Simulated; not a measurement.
The numbers below are computed, except where a source is named.
Valence configurations of At. Code: a radial shooting solver on a logarithmic mesh with Libxc functionals. Model: Dirac Kohn-Sham, PBE, spin-unpolarised, spherical densities, point nucleus; open shells are shared between the two j in proportion to 2j + 1. Energies are relative to [Hg] 6p5; eigenvalues in eV.

valence                     E (eV)  e(4f5/2)  e(4f7/2)  e(5d3/2)  e(5d5/2)  e(6p1/2)
[Hg] 6p5                     0.000   -197.22   -190.73   -41.700   -37.788    -8.853
[Xe] 4f13 5d10 6s2 6p6      196.76   -218.73   -212.07   -48.534   -44.269   -10.203
[Xe] 4f14 5d10 6s1 6p6      12.510   -198.89   -192.39   -43.215   -39.282    -9.574
[Xe] 4f14 5d9 6s2 6p6       34.245   -203.73   -197.24   -46.321   -42.261   -10.113
[Xe] 4f14 5d9.5 6s1.5 6p6   23.117   -201.30   -194.80   -44.764   -40.767    -9.842
[Xe] 4f14 5d10 6s1.5 6p5.5   6.218   -198.06   -191.57   -42.465   -38.543    -9.218
[Xe] 4f13.5 5d10 6s2 6p5.5  95.836   -207.90   -201.32   -45.094   -41.006    -9.528
[Xe] 4f14 5d9.5 6s2 6p5.5   16.681   -200.47   -193.97   -44.018   -40.032    -9.487

NIST lists [Hg] 6p5 as the ground configuration; this level of theory agrees among the configurations tried. The energies are those of spherical spin-averaged densities, not of single terms.

Timing: 8 timed runs behind this took 0.17 to 0.18 s of wall time each (median 0.18 s), on one thread (processor not recorded).
